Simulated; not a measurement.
Results of a calculation; reference values are marked as such.
Po+, configuration [Hg] 6p3. Level of theory: scalar-relativistic Kohn-Sham, SCAN, spin-polarised, spherical densities, finite nucleus; open shells are filled with parallel spins first (spin-orbit coupling, left out, can overturn this in heavy ions); meta-GGA in the generalised Kohn-Sham scheme; Fermi nuclear charge, rms radius 5.5628 fm (a radial shooting solver on a logarithmic mesh with Libxc functionals).

Unscreened Slater integrals over Kohn-Sham orbitals (cm^-1). They are taken over the spin-up orbitals.

\begin{tabular}{lr}
integral & value \\ \hline
F0(6p,6p) & 76610 \\
F2(6p,6p) & 41768 \\
F0(6p,6s) & 84413 \\
G1(6p,6s) & 52637 \\
F0(6p,5d) & 94368 \\
F2(6p,5d) & 29417 \\
G1(6p,5d) & 10850 \\
G3(6p,5d) & 9344.5 \\
F0(6p,5p) & 96785 \\
F2(6p,5p) & 22689 \\
G0(6p,5p) & 3789.3 \\
G2(6p,5p) & 5130.3 \\
F0(6s,6s) & 96488 \\
F0(6s,5d) & 114710 \\
G2(6s,5d) & 22493 \\
F0(6s,5p) & 119050 \\
G1(6s,5p) & 8951.9 \\
F0(5d,5d) & 168240 \\
F2(5d,5d) & 88098 \\
F4(5d,5d) & 59031 \\
F0(5d,5p) & 186770 \\
F2(5d,5p) & 95132 \\
G1(5d,5p) & 116620 \\
G3(5d,5p) & 72794 \\
F0(5p,5p) & 214210 \\
F2(5p,5p) & 115730 \\
\end{tabular}

Derived for the open shells (J is the average intra-shell exchange parameter used in DFT+U). 6p: J = F2/5 = 8354 cm^-1.

The run behind this took 0.36 s on one thread (processor not recorded).
